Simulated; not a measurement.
## One arrangement of a pair

The pair of CO (SMILES [C-]#[O+], atoms 1–2) and BF3 (SMILES FB(F)F, atoms 3–6), both closed shells, in one local arrangement (a lower one may exist), relaxed at PBE0-D4/def2-TZVP:

```csv
atom,x (Å),y (Å),z (Å)
C1,-0.3371,-0.2187,-2.8206
O2,-0.2029,-0.1326,-1.7078
F3,-0.7727,-0.8411,1.3148
B4,0.1341,0.0873,1.1250
F5,-0.2194,1.3496,1.0787
F6,1.3979,-0.2444,1.0099
```

Program: an electronic-structure code. Basis: def2-TZVPPD, with def2-QZVPPD for the basis limit. Cores are frozen in the correlated methods. B3LYP uses VWN-RPA correlation. Extrapolation: Hartree–Fock as exp(−7.88 √X), correlation as X^−2.97. Interaction energies count from these two fragments, frozen as in the pair, with the counterpoise correction; negative means bound.

Task: What is the interaction energy by CCSD(T) at an estimated basis limit (MP2 extrapolated from triple and quadruple zeta, plus CCSD(T) − MP2 in triple zeta)? (To be estimated.)

Result: Computed: -6.0 kJ/mol. Hartree–Fock alone gives -3.5 kJ/mol at the basis limit. It counts from the two fragments frozen as in the pair.

The same quantity by other methods in triple zeta, and each one's difference from that estimate:
```csv
method,E_int (kJ/mol),difference
PBE-D4,-5.7,0.4
revPBE-D4,-5.4,0.6
BLYP-D4,-5.4,0.6
r2SCAN-D4,-6.5,-0.4
B97M-V,-6.3,-0.3
PBE0-D4,-6.0,0.0
B3LYP-D4,-6.4,-0.4
HSE06-D4,-6.0,0.1
wB97X-V,-6.4,-0.4
wB97M-V,-6.2,-0.2
B2PLYP,-3.2,2.8
HF,-3.4,2.7
MP2,-4.2,1.8
CCSD,-4.9,1.1
CCSD(T),-5.4,0.7
```
Differences are method less estimate.

Task: Which atoms make the shortest contact between the fragments?

Result: O2 and B4, 2.86 Å apart.

Basis-set superposition shift (counterpoise-corrected less uncorrected): CCSD(T) 2.3; MP2 2.2; HF 0.3; PBE0-D4 0.3; wB97M-V 0.2 kJ/mol.

T1 diagnostic: at most 0.020.

For scale, one of the runs: CCSD(T)/def2-TZVPPD, 234 basis functions, launched by `dft run in.yaml --threads 4 --pin off --events-out ev --progress --plain --max-ram 9574MiB`. The run took 81 s on 4 CPU threads of an Intel Xeon Platinum 8488C (shared host), with 4.8 GiB of host memory at its peak.
